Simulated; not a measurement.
Ionisation ladder of magnesium, from Mg to Mg11+. Each ion is in the ground configuration listed by NIST, and IE = E(next ion) - E(this ion), with E = 0 for the bare nucleus. Method: scalar-relativistic Kohn-Sham, PBEsol, spin-polarised, spherical densities, finite nucleus; open shells are filled with parallel spins first; Fermi nuclear charge, rms radius 3.057 fm; computed with a radial shooting solver on a logarithmic mesh with Libxc functionals.

species  configuration  E (hartree)  IE, Delta-SCF (eV)  -e(HOMO) (eV)     HOMO  <r> HOMO (bohr)  IE, NIST (eV)       kind  error (eV)
Mg            [Ne] 3s2   -199.84028               7.538          4.679       3s             3.15          7.646       exp.      -0.108
Mg+           [Ne] 3s1   -199.56326              15.199         11.887    3s up             2.77         15.035       exp.      +0.163
Mg2+              [Ne]   -199.00472              80.333         66.576       2p            0.684         80.144       exp.      +0.190
Mg3+      [He] 2s2 2p5   -196.05252              109.49         94.535  2p down            0.646         109.27  semi-emp.        +0.2
Mg4+      [He] 2s2 2p4   -192.02888              140.54         124.78  2p down            0.613         141.33  semi-emp.        -0.8
Mg5+      [He] 2s2 2p3   -186.86411              187.18         168.59    2p up            0.570          186.8  semi-emp.        +0.4
Mg6+      [He] 2s2 2p2   -179.98544              225.70         206.14    2p up            0.544          225.0  semi-emp.        +0.7
Mg7+      [He] 2s2 2p1   -171.69103              265.61         245.53    2p up            0.523         265.92  semi-emp.        -0.3
Mg8+          [He] 2s2   -161.93002              325.15         309.01       2s            0.572         327.99  semi-emp.        -2.8
Mg9+          [He] 2s1   -149.98096              367.48         351.00    2s up            0.557         367.49     theory        0.0
Mg10+             [He]   -136.47630              1756.9         1686.1       1s            0.129         1761.8     theory        -4.9
Mg11+              1s1    -71.91036              1956.8         1882.5    1s up            0.125         1962.7     theory        -5.9

Reference values: NIST Atomic Spectra Database (exp. = measured, semi-emp. = semi-empirical, theory = theoretical value adopted there). The ionisation energy per charge of the ion left behind rises most, in proportion, at Mg10+ ([He]), from 36.748 to 159.72 eV. Against the entries that are not theoretical the mean signed error is -0.1 % and the largest -1.4 %. Open shells are spherical and high-spin; term and fine-structure splittings are not resolved.

Timing: 12 timed runs behind this took 0.02 to 2.6 s of wall time each (median 0.04 s), on one thread (processor not recorded).
